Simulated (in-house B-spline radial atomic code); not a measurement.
Successive ionisation energies of einsteinium; each step leads to the configuration of the next row (after the last: [Ar] 3d2). Dirac energy differences include first-order Breit, QED and recoil terms. NIST's values go from ground level to ground level; the uncertainty of those that are theory runs from under 0.1 % in few-electron ions to several per cent in heavy many-electron ones. Computed with a B-spline radial code for spherical atoms: Dirac-Hartree-Fock, average of the configuration, finite nuclei.

```json
{"ion": "Es74+", "configuration": "[Ar] 3d7", "ionisation energy (eV)": "9640.4", "tabulated value (eV)": "9530", "tabulated kind": "tabulated theory", "computed minus tabulated (eV)": "110", "highest orbital": "3d5/2", "largest mean radius (bohr)": "0.13667"}
{"ion": "Es75+", "configuration": "[Ar] 3d6", "ionisation energy (eV)": "?", "tabulated value (eV)": "?", "tabulated kind": "tabulated theory", "computed minus tabulated (eV)": "?", "highest orbital": "?", "largest mean radius (bohr)": "?"}
{"ion": "Es76+", "configuration": "[Ar] 3d5", "ionisation energy (eV)": "10031.4", "tabulated value (eV)": "9910", "tabulated kind": "tabulated theory", "computed minus tabulated (eV)": "121", "highest orbital": "3d5/2", "largest mean radius (bohr)": "0.13551"}
{"ion": "Es77+", "configuration": "[Ar] 3d4", "ionisation energy (eV)": "?", "tabulated value (eV)": "?", "tabulated kind": "tabulated theory", "computed minus tabulated (eV)": "?", "highest orbital": "?", "largest mean radius (bohr)": "?"}
{"ion": "Es78+", "configuration": "[Ar] 3d3", "ionisation energy (eV)": "10429.0", "tabulated value (eV)": "10590", "tabulated kind": "tabulated theory", "computed minus tabulated (eV)": "-161", "highest orbital": "3d5/2", "largest mean radius (bohr)": "0.13437"}
```

Question: Fill in the row of Es75+.

Answer: ionisation energy (eV): 9835.1; tabulated value (eV): 9720; computed minus tabulated (eV): 115; highest orbital: 3d5/2; largest mean radius (bohr): 0.13609.

Question: Fill in the row of Es77+.

Answer: ionisation energy (eV): 10229.4; tabulated value (eV): 10400; computed minus tabulated (eV): -171; highest orbital: 3d5/2; largest mean radius (bohr): 0.13494.

Where a p, d or f electron is removed, the computed value is a mean over both j, so it misses the tabulated one by a part of the spin-orbit splitting; averaging over terms and missing correlation add to the gap, relatively most at low charge.

Timing: 6 timed runs behind this took 0.46 to 0.86 s of wall time each (median 0.53 s), on one thread (processor not recorded).
